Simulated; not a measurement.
Values are calculated unless marked as measured or tabulated.
Ionisation of the thorium ion Th37+, [Kr] 4d10 4f7, to Th38+, [Kr] 4d10 4f6, under several functionals. Scalar-relativistic Kohn-Sham, spin-polarised, spherical densities, finite nucleus; open shells are filled with parallel spins first (spin-orbit coupling, left out, can overturn this in heavy ions); a radial shooting solver on a logarithmic mesh with Libxc functionals.

| functional | E(Th37+) (hartree) | Exc (hartree) | IE (eV) | -e(HOMO) (eV) | <r> HOMO (bohr) | IE error (eV) |
|---|---|---|---|---|---|---|
| MS2 meta-GGA | -25679.7821 | -397.6523 | 1614.7 | 1581.7 | 0.3261 | +14.7 |
| exchange-only r2SCAN | -25679.8711 | -396.2286 | 1614.9 | 1582.1 | 0.3261 | +14.9 |
| LDA (Slater exchange, VWN5 correlation) | -25665.9529 | -385.0178 | 1614.6 | 1581.5 | 0.3260 | +14.6 |
| PBE | -25679.9000 | -398.8826 | 1614.5 | 1581.4 | 0.3260 | +14.5 |
| LDA (Slater exchange, Perdew-Wang correlation) | -25665.9303 | -384.9952 | 1614.6 | 1581.5 | 0.3260 | +14.6 |
| revPBE | -25680.5732 | -399.5692 | 1614.5 | 1581.4 | 0.3260 | +14.5 |
| AM05 | -25667.0990 | -386.1914 | 1614.5 | 1581.4 | 0.3259 | +14.5 |

NIST Atomic Spectra Database: 1600 eV (theoretical). Closest: AM05. The Delta-SCF values span 0.41 eV, the total energies 14.64 hartree. The highest occupied level is 4f. Open shells are spherical and high-spin; term and fine-structure splittings are not resolved. Spin-orbit splitting is averaged out at the scalar-relativistic level.

Cost: 14 timed runs behind this took 0.15 to 0.2 s of wall time each (median 0.19 s), on one thread (processor not recorded).
